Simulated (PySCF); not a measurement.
PySCF was given this input:
```python
from pyscf import gto, scf, dft

mol = gto.M(
    atom='''
C     0.08133729    1.12203680   -0.12550724
S    -0.07291609   -0.56203814    0.13309778
H     0.80181200   -0.95782336   -0.79481219
H    -0.53276719    1.73924269    0.49787221
H     0.40958879    1.47897019   -1.07958105
''',
    basis='def2-svp',
    spin=1,
    verbose=4,
)

mf = dft.UKS(mol)
mf.xc = 'm06'
mf.kernel()
mf.analyze()
```

Problem. What does this run give for the HOMO energy, dipole moment, number of basis functions?

Solution. 
The HOMO energy is -4.99 eV. The dipole moment comes out as 0.92 D and the number of basis functions comes out as 47.

These values belong to the state on which the SCF converged, which isn't shown to be the lowest.
